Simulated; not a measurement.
Reactions of C₂H₂AlF (`C#[C][AlH][F]`).

Program: an electronic-structure code. Geometries: PBE0-D4/def2-TZVP. ΔE: electronic, gas phase. CCSD(T)/CBS adds triple-zeta CCSD(T) − MP2 to the extrapolated MP2 energy (def2 sets, frozen cores). This one scheme is used for every species, atoms too. DFT in def2-TZVPP. B3LYP here is the variant with VWN-RPA as its local correlation; programs differ in this. Open shells (•) are unrestricted, without spin–orbit coupling. Spin–orbit coupling would lower the free atoms: a little for Al, C, F. Bonds to Ge are less sure, by a few kJ/mol each and by 10 to 20 or more in all where they break to atoms, as the def2 sets lack core-valence functions. Scalar relativity is left out up to krypton. One conformer a species, not always the lowest.

| reaction | ωB97M-V (eV) | ωB97X-V (eV) | B3LYP-D4 (eV) | r2SCAN-D4 (eV) | CCSD(T)/CBS(def2) (eV) |
| --- | --- | --- | --- | --- | --- |
| `C#[C][AlH][F]` + silanol → `[F][AlH][O][SiH3]` + acetylene | -1.06 | -1.06 | -1.08 | -1.04 | -1.06 |
| `C#[C][AlH][F]` + dimethylamine → `C[N](C)[AlH][F]` + acetylene | -0.33 | -0.32 | -0.35 | -0.32 | -0.33 |
| `C#[C][AlH][F]` → Al• + 2 C• + F• + 2 H• | 25.65 | 25.54 | 25.51 | 25.69 | 25.72 |
| `C#[C][AlH][F]` → `FC#[C][AlH2]` | 3.22 | 3.16 | 3.20 | 3.18 | 3.39 |
| `C#[C][AlH][F]` + CH₄ → `C#[C][AlH][CH3]` + H–F | 2.00 | 2.02 | 2.05 | 2.04 | 1.99 |
| `C#[C][AlH][F]` + `N=CS` → `C#CC(=N)S` + `[F][AlH2]` | 0.87 | 0.84 | 0.79 | 0.81 | 0.87 |
| `C#[C][AlH][F]` + GeH₄ → `C#[C][AlH][GeH3]` + H–F | 1.72 | 1.71 | 1.70 | 1.69 | 1.65 |
| `C#[C][AlH][F]` + `CC=N` → `C#C/N=C\C` + `[F][AlH2]` | 1.07 | 1.02 | 0.92 | 0.93 | 1.13 |
| `C#[C][AlH][F]` + H₂O → `C#[C][AlH][OH]` + H–F | 0.48 | 0.49 | 0.49 | 0.48 | 0.49 |
| `C#[C][AlH][F]` + `N[SiH2]N` → `N[SiH2][NH][AlH][F]` + acetylene | -0.43 | -0.43 | -0.43 | -0.42 | -0.44 |

Largest T1 diagnostic: 0.018, for Al•.

Wall-clock times of runs on species here (2 to 12 atoms): PBE0-D4/def2-TZVPP single point (21 runs), 0.15 to 4.5 s each; B97M-V/def2-TZVPP single point (19 runs), 0.45 to 15 s each; wB97M-V/def2-TZVPP single point (21 runs), 0.55 to 18 s each; PBE0-D4/def2-TZVP vibrational analysis (19 runs), 0.8 s to 3.4 min each. They ran on 2 to 4 threads of various AMD EPYC, Arm Neoverse and Intel Xeon processors (where recorded). Some hosts were shared with other jobs. The program was a development build.
